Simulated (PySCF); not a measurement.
Screening by computed properties: pick the candidate that meets the target.

Species are written as SMILES; each is one conformer at its optimised geometry, gas phase, non-relativistic unless stated. Electronic properties by PySCF.

The conformers computed, where there is a choice (atom-mapped SMILES and torsion angles):
- `[OH:1][c:2]1[cH:3][cH:4][c:5]([C:6]([F:7])([F:8])[F:9])[o:10]1`: C4–C5–C6–F7 -120°, H–O1–C2–C3 180°
- `[F:1][C:2]([F:3])([F:4])[c:5]1[s:6][n:7][n:8][c:9]1[CH:10]1[CH2:11][CH2:12]1`: F1–C2–C5–S6 -1°, N8–C9–C10–C11 34°
- `[CH3:1][CH2:2][CH2:3][Si@@H:4]([Cl:5])[S:6][C:7]([CH3:8])=[S:9]`: C1–C2–C3–Si4 -179°, C2–C3–Si4–Cl5 62°, C3–Si4–S6–C7 173°, Si4–S6–C7–C8 178°
- `[CH3:1][C:2]([CH3:3])([CH3:4])[CH:5]=[O:6]`: C1–C2–C5–O6 0°
- `[CH:1]#[C:2][C@@H:3]([C:4]#[N:5])[CH2:6][CH2:7][NH:8][SiH3:9]`: C2–C3–C6–C7 179°, C3–C6–C7–N8 -58°, C6–C7–N8–Si9 -70°
- `[CH3:1][NH:2][C@@H:3]1[SiH2:4][C@@:5]12[CH2:6][C@H:7]2[C:8]#[N:9]`: C1–N2–C3–Si4 -78°
- `[CH3:1][CH2:2][Si@H:3]([CH2:4][F:5])[S:6][CH2:7][SiH3:8]`: C1–C2–Si3–C4 58°, C2–Si3–C4–F5 54°, C2–Si3–S6–C7 -60°, Si3–S6–C7–Si8 -177°
- `[H]/[N:4]=[C:3](\[CH:2]=[CH2:1])[CH2:5][SiH2:6][CH2:7][C:8]#[N:9]`: C1–C2–C3–N4 -179°, C2–C3–C5–Si6 180°, C3–C5–Si6–C7 180°, C5–Si6–C7–C8 180°
- `[CH3:1][CH2:2][P@@H:3](=[S:4])[C:5]([CH3:6])([CH3:7])[CH3:8]`: C1–C2–P3–S4 55°, C2–P3–C5–C6 51°

Question: Wanted: smallest rotational constant below 0.48 GHz (GFN2-xTB) and HOMO energy below -6.8 eV (PBE0/pcSseg-1), at GFN2-xTB geometries. Which candidate meets both?
A. `CC(C)(C)C=O`
B. `CCC[Si@@H](Cl)SC(C)=S`
C. `CC[Si@H](CF)SC[SiH3]`
D. `FC(F)(F)c1snnc1C1CC1`
E. `CN[C@@H]1[SiH2][C@@]12C[C@H]2C#N`
F. `Oc1ccc(C(F)(F)F)o1`
G. `C#C[C@@H](C#N)CCN[SiH3]`

Answer: C. Computed values:
```csv
species,smallest rotational constant,HOMO energy
CCC[Si@@H](Cl)SC(C)=S,0.377 GHz,-6.52 eV
CC[Si@H](CF)SC[SiH3],0.452 GHz,-6.96 eV
FC(F)(F)c1snnc1C1CC1,0.506 GHz,-7.80 eV
C#C[C@@H](C#N)CCN[SiH3],0.617 GHz,-7.16 eV
Oc1ccc(C(F)(F)F)o1,0.756 GHz,-6.71 eV
CN[C@@H]1[SiH2][C@@]12C[C@H]2C#N,0.806 GHz,-5.96 eV
CC(C)(C)C=O,2.756 GHz,-7.28 eV
```

Question: Wanted: dipole moment between 2.6 D and 4 D (PBE0/pcSseg-1) and HOMO–LUMO gap above 7 eV (PBE0/pcSseg-1), at GFN2-xTB geometries. Which candidate meets both?
A. `C#C[C@@H](C#N)CCN[SiH3]`
B. `Oc1ccc(C(F)(F)F)o1`
C. `FC(F)(F)C1=C(C2CC2)N=NS1`
D. `CC[P@@H](=S)C(C)(C)C`
E. `CC(C)(C)C=O`
F. `[H]/N=C(\C=C)C[SiH2]CC#N`
G. `CC[Si@H](CF)SC[SiH3]`

Answer: A. Computed values:
| species | dipole moment | HOMO–LUMO gap |
| --- | --- | --- |
| FC(F)(F)C1=C(C2CC2)N=NS1 | 1.26 D | 5.63 eV |
| CC[Si@H](CF)SC[SiH3] | 1.82 D | 6.94 eV |
| Oc1ccc(C(F)(F)F)o1 | 2.33 D | 6.36 eV |
| CC(C)(C)C=O | 2.78 D | 6.74 eV |
| C#C[C@@H](C#N)CCN[SiH3] | 3.11 D | 7.26 eV |
| CC[P@@H](=S)C(C)(C)C | 4.50 D | 7.11 eV |
| [H]/N=C(\C=C)C[SiH2]CC#N | 8.09 D | 6.03 eV |

Run times: 9 timed runs behind this (PBE0/pcSseg-1 NMR shielding; inputs of 13 to 23 atoms) took 16 s to 3 min of wall time each (median 62 s), on one thread of Arm Neoverse N1 or Arm Neoverse V2 (where recorded). Some hosts were shared with other jobs, which can slow a run.
